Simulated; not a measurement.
A set of 12 reactions (substitution), with CCSD(T)/CBS values in kJ/mol:

| reaction | ΔE |
| --- | --- |
| `B[SiH2]CF` + HCl → `B[SiH2]CCl` + H–F | -46.6 |
| `COC(C)S` + `[OH][Cd][SH]` → `C[S][Cd][OH]` + `COCS` | 43.1 |
| `F[SiH2]C[SiH2]F` + `NBO` → `NBOC[SiH2]F` + `F[SiH3]` | 130.1 |
| `[CH3][Ge]([Cl])([Cl])[Cl]` + `CC(O)S` → `COC(C)S` + `[Cl][GeH]([Cl])[Cl]` | 83.4 |
| `O[SiH2]OC=S` + `[NH2][InH2]` → `S=C[NH][InH2]` + `O[SiH2]O` | -75.6 |
| `C=C(O)OCF` + `CB(O)O` → `CB(O)OCF` + `C=C(O)O` | -15.1 |
| `CC(O)=S` + `[F][Sn][SH]` → `C[S][Sn][F]` + `OC=S` | 61.3 |
| `C/N=C\[Se][AlH2]` + H₂Se → `C/N=C/[SeH]` + `[AlH2][SeH]` | -5.1 |
| `C#[C][GeH2][C]#C` + `O[SiH2]F` → `C#CO[SiH2]F` + `C#[C][GeH3]` | 124.5 |
| `CCO[SiH](C)F` + `[NH2][Al]([F])[F]` → `C[NH][Al]([F])[F]` + `CO[SiH](C)F` | 56.4 |
| `C[NH][SnH3]` + `[OH][In]([F])[F]` → `C[O][In]([F])[F]` + `[NH2][SnH3]` | 20.9 |
| `CC(C)[O][Ti]([OH])([OH])[O]C(C)C` + `O[SiH]` → `CC(C)O[SiH]` + `CC(C)[O][Ti]([OH])([OH])[OH]` | 11.5 |

Gas-phase electronic energies from the program, PBE0-D4/def2-TZVP geometries. CCSD(T)/CBS is the MP2 limit (def2-TZVPP, def2-QZVPP) plus CCSD(T) − MP2 in def2-TZVPP, frozen cores. This one scheme is used for every species. Double bonds are as drawn, so ΔE can hold a change between cis and trans. Functionals use def2-TZVPP. Elements past krypton have def2 core potentials. For Cd, Ge, In, Se, Sn, Ti outer-core shells are correlated without core-valence functions, which leaves a few kJ/mol of doubt a bond. Scalar relativity is left out up to krypton. Each species was taken in one conformer, which may not be the lowest. Close contacts that the SMILES don't draw, and that count in the energies: Cl···B 2.22 Å in `B[SiH2]CCl`.

Problem. Give the mean, mean absolute and largest difference (level minus CCSD(T)/CBS, kJ/mol) for: PBE-D4, r2SCAN-D4, PBE0-D4, ωB97M-V, B2PLYP, PBE, r2SCAN, PBE0, MP2/def2-TZVPP, SCS-MP2/def2-TZVPP, CCSD(T)/def2-TZVPP, MP2/def2-QZVPP, SCS-MP2/def2-QZVPP, MP2/CBS(def2). (Estimate.)

Solution. Computed: 
```csv
level,mean,mean absolute,largest
PBE-D4,-5.5,5.8,-24.7
r2SCAN-D4,-2.6,4.4,-17.8
PBE0-D4,-3.6,4.2,-20.4
ωB97M-V,-1.3,3.8,-11.4
B2PLYP,-2.4,5.1,15.1
PBE,-6.1,6.5,-25.2
r2SCAN,-2.9,5.0,-18.0
PBE0,-4.2,5.5,-20.9
MP2/def2-TZVPP,0.9,3.0,-9.6
SCS-MP2/def2-TZVPP,-0.3,2.4,6.6
CCSD(T)/def2-TZVPP,0.1,1.9,6.1
MP2/def2-QZVPP,0.8,3.6,-13.0
SCS-MP2/def2-QZVPP,-0.4,1.7,4.2
MP2/CBS(def2),0.8,4.3,-15.7
```

The largest T1 diagnostic in the set is 0.021, for `CC(C)[O][Ti]([OH])([OH])[OH]` (customary mark 0.02).

CCSD(T)/CBS is a level of theory with its own doubt, and the functionals carry their triple-zeta basis error, so these figures describe this set and don't rank the functionals.

Wall times of runs on species here (2 to 27 atoms): PBE-D4/def2-TZVPP single point (47 runs), 0.2 to 14 s each on 2 to 10 threads, plus one NVIDIA H100 GPU for 4 of the runs; B97M-V/def2-TZVPP single point (41 runs), 0.45 to 23 s each on 2 to 10 threads, plus one NVIDIA H100 GPU for 2 of the runs; MP2/def2-QZVPP single point (36 runs), 2.5 to 58 s each on 2 to 10 threads, plus one NVIDIA H100 GPU for 4 of the runs; PBE0-D4/def2-TZVP vibrational analysis (39 runs), 1.2 s to 4.3 min each on 2 to 4 threads. They ran on various AMD EPYC, Arm Neoverse and Intel Xeon processors (where recorded). Some hosts and some GPUs were shared with other jobs. The program was a development build.
